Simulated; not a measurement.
Values are calculated unless marked as measured or tabulated.
Fr I, configuration [Rn] 7s1. Code: a radial shooting solver on a logarithmic mesh with Libxc functionals. Model: Dirac Kohn-Sham, exchange-only PBE, spin-unpolarised, spherical densities, finite nucleus; Fermi nuclear charge, rms radius 5.6951 fm.

Spin-orbit splittings of the eigenvalues, e(l+1/2) - e(l-1/2), with zeta = 2 splitting/(2l+1) and mean radii in bohr:

[
 {"shell": "2p", "occ.": "6", "splitting (eV)": "2909", "zeta (eV)": "1939", "<r> j=l-1/2": "0.05011", "<r> j=l+1/2": "0.05966"},
 {"shell": "3p", "occ.": "6", "splitting (eV)": "660.0", "zeta (eV)": "440.0", "<r> j=l-1/2": "0.1506", "<r> j=l+1/2": "0.1679"},
 {"shell": "3d", "occ.": "10", "splitting (eV)": "137.6", "zeta (eV)": "55.03", "<r> j=l-1/2": "0.1453", "<r> j=l+1/2": "0.1505"},
 {"shell": "4p", "occ.": "6", "splitting (eV)": "167.0", "zeta (eV)": "111.3", "<r> j=l-1/2": "0.3495", "<r> j=l+1/2": "0.3850"},
 {"shell": "4d", "occ.": "10", "splitting (eV)": "31.07", "zeta (eV)": "12.43", "<r> j=l-1/2": "0.3850", "<r> j=l+1/2": "0.3960"},
 {"shell": "4f", "occ.": "14", "splitting (eV)": "7.619", "zeta (eV)": "2.177", "<r> j=l-1/2": "0.3945", "<r> j=l+1/2": "0.4002"},
 {"shell": "5p", "occ.": "6", "splitting (eV)": "35.78", "zeta (eV)": "23.85", "<r> j=l-1/2": "0.7894", "<r> j=l+1/2": "0.8722"},
 {"shell": "5d", "occ.": "10", "splitting (eV)": "4.960", "zeta (eV)": "1.984", "<r> j=l-1/2": "1.017", "<r> j=l+1/2": "1.050"},
 {"shell": "6p", "occ.": "6", "splitting (eV)": "4.503", "zeta (eV)": "3.002", "<r> j=l-1/2": "2.065", "<r> j=l+1/2": "2.376"}
]

Time and hardware: the run behind this took 0.14 s of wall time on one thread (processor not recorded).
